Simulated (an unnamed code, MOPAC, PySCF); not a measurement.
Molecule: C2H2Cl2 (charge 0, singlet). SMILES: Cl/C=C\Cl
Coordinates optimised at B3LYP-D3(BJ)/def2-TZVP (unnamed code):
```
C
C 1 1.3247
H 1 1.0801 2 120.58
H 2 1.0801 1 120.58 3 0.00
Cl 2 1.7206 4 114.38 1 180.00
Cl 1 1.7206 3 114.38 2 180.00
```

Quantity: size of the dipole moment, in D. Conventions: LANL2DZ with its own core potentials from Na on; 6-311+G** with 5d, 6d on Na to Ar in the unnamed code; PM7 with its own dispersion and hydrogen-bond terms; dispersion terms only where a functional's name holds one; non-relativistic; spin-orbit terms left out; 6-31G* and kin with 6d, 5d where marked. Ab initio and DFT rows: single points at B3LYP-D3(BJ) geometries (unnamed code). Semi-empirical rows: dipoles at the shared geometry.

Measured values: NIST CCCBDB, as tabulated in the package chemicals; dipoles are vibrational averages. 

Value to compare with, the measured value: 1.90 D.

| level | program | size of the dipole moment (D) | error |
|---|---|---|---|
| AM1 | MOPAC | 1.69 | -0.21 |
| PM7 | MOPAC | 2.36 | 0.46 |
| MNDO | MOPAC | 1.97 | 0.07 |
| SVWN5/6-31G* | unnamed code | 1.94 | 0.04 |
| PBE/3-21G | unnamed code | 2.13 | 0.23 |
| PBE/LANL2DZ | unnamed code | 2.19 | 0.29 |
| PBE/6-311+G** | unnamed code | 1.80 | -0.10 |
| B3LYP/6-31G* | unnamed code | 2.02 | 0.12 |
| B3LYP/6-31+G* | unnamed code | 1.99 | 0.09 |
| B3LYP/6-31G** | unnamed code | 2.01 | 0.11 |
| B3LYP/def2-SVP | unnamed code | 1.71 | -0.19 |
| M06-2X/6-31G* (5d) | PySCF | 2.10 | 0.20 |
| M06-2X/6-311+G** | PySCF | 2.02 | 0.12 |
| B3PW91/6-31G* (5d) | PySCF | 2.04 | 0.14 |

Among the 14 habitual levels, PM7 lies farthest from the measured value (0.46 D); 11 of 14 lie above it, and their mean absolute error is 0.17 D, the median 0.13. One case shows no general order.

The levels are drawn from those run, B3LYP/6-31G* more often than the rest, none by its result; runs whose electronic state is in doubt are left out.
